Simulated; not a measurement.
CH5FS2Si can be A, `C[SiH](F)SS`, or B, `C[Si](F)(S)S`.

Calculated with an electronic-structure code (gas phase, PBE0-D4/def2-TZVP geometries, no zero-point term in ΔE). CBS: MP2 limit from def2 TZ/QZ plus the TZ coupled-cluster correction, frozen cores. DFT in def2-TZVPP. Each species was taken in one conformer, which may not be the lowest.

Task: Which isomer does CCSD(T)/CBS put lower? Give the gap. (Best estimate.)

Result: the program gave: B, by 26.1 kcal/mol.

Task: Give E(B) − E(A) in kcal/mol with ωB97M-V, HF/def2-TZVPP, PBE0-D4, CCSD/def2-TZVPP, r2SCAN-D4, PBE-D4, CCSD(T)/def2-TZVPP. (An estimate is asked.)

Result: The calculation gave: ωB97M-V -26.0, HF/def2-TZVPP -26.1, PBE0-D4 -25.7, CCSD/def2-TZVPP -27.0, r2SCAN-D4 -26.4, PBE-D4 -24.4, CCSD(T)/def2-TZVPP -26.8. None reverses the order clearly.

Largest T1 diagnostic: 0.012.

From PBE to PBE0 (25 % exact exchange), in def2-TZVPP and without D4, E(B) − E(A) moves by −1.3 kcal/mol.

Wall-clock times of runs on species here (10 atoms): PBE-D4/def2-TZVPP single point (2 runs), 2.4 to 2.7 s each; CCSD(T)/def2-TZVPP single point (2 runs), 2 to 2.6 min each. They ran on 4 threads of AMD EPYC 7B13. The hosts were shared, so the times are rough. The program was a development build.
